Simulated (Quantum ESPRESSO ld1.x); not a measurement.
Results of a calculation; reference values are marked as such.
ld1.x (Quantum ESPRESSO 7.5) input

```
 &input
    atom='Th',
    iswitch=1,
    rel=0,
    lsd=1,
    dft='SLA-VWN',
    config='[Hg] 6p4 6d3 7s2',
    verbosity='high',
    prefix='ld1',
    max_out_wfc=37,
    file_charge='ld1.rho',
 /
```

Command: `OMP_NUM_THREADS=1 ld1.x < ld1.in > ld1.out`

It prints (banner and zero overlaps left out):

```
     Program LD1 v.7.5 starts

     --------------------------- All-electron run ----------------------------

     atomic number is 90.00
     dft =SLA-VWN   lsd =1 sic =0 latt =0  beta=0.20 tr2=1.0E-14
     Exchange-correlation= SLA-VWN
                           (   1   2   0   0   0   0   0)
     mesh =2015 r(mesh) = 100.70448 a.u. xmin = -7.00 dx = 0.00800
     1 Ry =  13.60569312 eV

     n l     nl                  e(Ry)          e(Ha)          e(eV)
     1 0     1S 1( 1.00)   -7049.799180734   -3524.899590367 -95917.4042318
     2 0     2S 1( 1.00)   -1217.603628728    -608.801814364 -16566.3413179
     2 1     2P 1( 3.00)   -1177.340584244    -588.670292122 -16018.5346905
     3 0     3S 1( 1.00)    -305.057745333    -152.528872666  -4150.5220678
     3 1     3P 1( 3.00)    -285.410524236    -142.705262118  -3883.2080068
     4 0     4S 1( 1.00)     -76.525028321     -38.262514161  -1041.1760516
     4 1     4P 1( 3.00)     -67.547643807     -33.773821903   -919.0325128
     3 2     3D 1( 5.00)    -248.591324790    -124.295662395  -3382.2572781
     5 0     5S 1( 1.00)     -17.465389966      -8.732694983   -237.6287361
     5 1     5P 1( 3.00)     -14.055557429      -7.027778714   -191.2356011
     4 2     4D 1( 5.00)     -50.807631494     -25.403815747   -691.2730424
     6 0     6S 1( 1.00)      -3.501428570      -1.750714285    -47.6393626
     5 2     5D 1( 5.00)      -8.138038690      -4.069019345   -110.7236570
     4 3     4F 1( 7.00)     -27.692138790     -13.846069395   -376.7707423
     6 1     6P 1( 3.00)      -2.497122009      -1.248561004    -33.9750757
     6 2     6D 1( 3.00)      -1.021117406      -0.510558703    -13.8930101
     7 0     7S 1( 1.00)      -0.733863527      -0.366931764     -9.9847219
     1 0     1S 2( 1.00)   -7049.792937992   -3524.896468996 -95917.3192950
     2 0     2S 2( 1.00)   -1217.594941765    -608.797470883 -16566.2231258
     2 1     2P 2( 3.00)   -1177.331380116    -588.665690058 -16018.4094619
     3 0     3S 2( 1.00)    -305.050777241    -152.525388620  -4150.4272621
     3 1     3P 2( 3.00)    -285.403158160    -142.701579080  -3883.1077863
     4 0     4S 2( 1.00)     -76.513725083     -38.256862541  -1041.0222632
     4 1     4P 2( 3.00)     -67.535759071     -33.767879536   -918.8708128
     3 2     3D 2( 5.00)    -248.583238401    -124.291619201  -3382.1472572
     5 0     5S 2( 1.00)     -17.434132466      -8.717066233   -237.2034562
     5 1     5P 2( 3.00)     -14.022648580      -7.011324290   -190.7878534
     4 2     4D 2( 5.00)     -50.794890768     -25.397445384   -691.0996960
     6 0     6S 2( 1.00)      -3.320675497      -1.660337749    -45.1800918
     5 2     5D 2( 5.00)      -8.095832387      -4.047916194   -110.1494110
     4 3     4F 2( 7.00)     -27.679278814     -13.839639407   -376.5957734
     6 1     6P 2( 1.00)      -2.304801056      -1.152400528    -31.3584159
     6 2     6D 2( 0.00)      -0.849420703      -0.424710352    -11.5569574
     7 0     7S 2( 1.00)      -0.668436519      -0.334218260     -9.0945422

     final scf error:  7.6E-15 reached in  30 iterations

     Etot =  -48704.422139 Ry,  -24352.211070 Ha, -662657.421359 eV
     Total magnetization:    5.00 Bohr mag.

     Ekin =   48690.554156 Ry,   24345.277078 Ha,  662468.737834 eV
     Encl = -115466.379822 Ry,  -57733.189911 Ha,-1571000.129877 eV
     Eh   =   18890.220615 Ry,    9445.110308 Ha,  257014.544714 eV
     Exc  =    -818.817089 Ry,    -409.408544 Ha,  -11140.574030 eV
```

Run on one thread of a shared host, so times are rough (Intel(R) Xeon(R) Processor @ 2.60GHz): 0.44 s of CPU time, 1.8 s wall, 30 iterations on 2015 mesh points.
